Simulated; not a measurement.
A set of 12 reactions (group exchange), with CCSD(T)/CBS values in kJ/mol:

```json
{"reaction": "`C[CH2][Cd][Cl]` + `O=S(=O)(F)Cl` → `C[CH2][Cd][F]` + `O=S(=O)(Cl)Cl`", "ΔE": "99.8"}
{"reaction": "`[NH2][Al]([F])[O][SiH3]` + `C1O[SiH2][SiH2]1` → `[SiH3][SiH]1CO[SiH2]1` + `[NH2][Al]([OH])[F]`", "ΔE": "102.6"}
{"reaction": "`O[PH][SbH2]` + `OO` → `OPO` + `[OH][SbH2]`", "ΔE": "-346.3"}
{"reaction": "`O[SiH]([SiH3])Cl` + `OC(O)N[SiH3]` → `O[SiH]([SiH3])N[SiH3]` + `OC(O)Cl`", "ΔE": "50.1"}
{"reaction": "`[CH3][Al]([SiH3])[Br]` + `CC(Cl)(Cl)Cl` → `[CH3][Al]([Cl])[Br]` + `CC([SiH3])(Cl)Cl`", "ΔE": "-227.6"}
{"reaction": "`C[SiH](F)BS` + `CC` → `CCBS` + `C[SiH2]F`", "ΔE": "-14.8"}
{"reaction": "`O[Si](O)(O)F` + BH₃ → `B[Si](O)(O)F` + H₂O", "ΔE": "137.8"}
{"reaction": "`F[CH](F)[GeH2][SiH3]` + `C#COC(C)F` → `C#C[O][GeH2][SiH3]` + `CC(F)C(F)F`", "ΔE": "-105.8"}
{"reaction": "`C=C[SiH](N)OC` + `CCSC` → `C=CCSCC` + `CO[SiH2]N`", "ΔE": "30.2"}
{"reaction": "`C[CH](C)[AlH][NH2]` + `OCC[SiH2]S` → `[NH2][AlH][SiH2]S` + `CC(C)CCO`", "ΔE": "7.7"}
{"reaction": "`CCCC(C)O` + `CCC(C)C` → `CCCC(C)(C)CC` + `CCO`", "ΔE": "9.8"}
{"reaction": "`O=C=C([SiH3])[SiH3]` + `[SiH3]C=[Se]` → `[SiH3]C([SiH3])=[Se]` + `O=C=C[SiH3]`", "ΔE": "31.6"}
```

Program: an electronic-structure code. Geometries: PBE0-D4/def2-TZVP. ΔE: electronic, gas phase. CBS: MP2 limit from def2 TZ/QZ plus the TZ coupled-cluster correction, frozen cores. This one scheme is used for every species. Functionals use def2-TZVPP. B3LYP here is the variant with VWN-RPA as its local correlation; programs differ in this. def2 core potentials past Kr. For Br, Cd, Ge, Sb, Se outer-core shells are correlated without core-valence functions, which leaves a few kJ/mol of doubt a bond. Scalar relativity is left out up to krypton. One conformer a species, not always the lowest.

Problem. Give the mean, mean absolute and largest difference (level minus CCSD(T)/CBS, kJ/mol) for: r2SCAN-D4, PBE0-D4, B3LYP-D4, ωB97X-V, ωB97M-V, PBE, PBE0, B3LYP, HF/def2-TZVPP, MP2/def2-TZVPP, CCSD/def2-TZVPP, CCSD(T)/def2-TZVPP, HF/def2-QZVPP, SCS-MP2/def2-QZVPP. (Best estimate.)

Solution. The program gave:
```json
{"level": "r2SCAN-D4", "mean": "1.8", "mean absolute": "3.8", "largest": "15.2"}
{"level": "PBE0-D4", "mean": "1.7", "mean absolute": "7.3", "largest": "25.3"}
{"level": "B3LYP-D4", "mean": "1.8", "mean absolute": "3.9", "largest": "17.0"}
{"level": "ωB97X-V", "mean": "2.3", "mean absolute": "2.4", "largest": "7.4"}
{"level": "ωB97M-V", "mean": "2.5", "mean absolute": "3.6", "largest": "9.4"}
{"level": "PBE", "mean": "1.8", "mean absolute": "14.0", "largest": "35.7"}
{"level": "PBE0", "mean": "3.0", "mean absolute": "8.0", "largest": "22.2"}
{"level": "B3LYP", "mean": "3.9", "mean absolute": "4.8", "largest": "13.8"}
{"level": "HF/def2-TZVPP", "mean": "7.0", "mean absolute": "18.1", "largest": "44.4"}
{"level": "MP2/def2-TZVPP", "mean": "-0.5", "mean absolute": "5.6", "largest": "-10.3"}
{"level": "CCSD/def2-TZVPP", "mean": "2.4", "mean absolute": "3.4", "largest": "13.8"}
{"level": "CCSD(T)/def2-TZVPP", "mean": "1.5", "mean absolute": "2.2", "largest": "7.2"}
{"level": "HF/def2-QZVPP", "mean": "6.4", "mean absolute": "18.8", "largest": "42.1"}
{"level": "SCS-MP2/def2-QZVPP", "mean": "-0.3", "mean absolute": "5.6", "largest": "-15.1"}
```

The largest T1 diagnostic in the set is 0.016, for `O=S(=O)(Cl)Cl` (customary mark 0.02).

CCSD(T)/CBS is a level of theory with its own doubt, and the functionals carry their triple-zeta basis error, so these figures describe this set and don't rank the functionals.

Wall times of runs on species here (3 to 26 atoms): PBE0-D4/def2-TZVPP single point (48 runs), 0.2 to 21 s each on 2 to 6 threads, plus one NVIDIA H100 GPU for 8 of the runs; B3LYP-D4/def2-TZVPP single point (48 runs), 0.25 to 21 s each on 2 to 6 threads, plus one NVIDIA H100 GPU for 8 of the runs; wB97X-V/def2-TZVPP single point (48 runs), 0.5 to 27 s each on 2 to 6 threads, plus one NVIDIA H100 GPU for 8 of the runs; CCSD(T)/def2-QZVPP single point (6 runs), 1.4 s to 4.8 min each on 2 threads, plus one NVIDIA H100 GPU for 2 of the runs; PBE0-D4/def2-TZVP relaxation (48 runs), 0.8 s to 2.7 min each on 2 to 6 threads, plus one NVIDIA H100 GPU for 11 of the runs; PBE0-D4/def2-TZVP vibrational analysis (34 runs), 0.8 s to 5.1 min each on 2 to 4 threads, plus one NVIDIA H100 GPU for 3 of the runs. They ran on various AMD EPYC, Arm Neoverse and Intel Xeon processors (where recorded). Some hosts and some GPUs were shared, and the program was a development build.
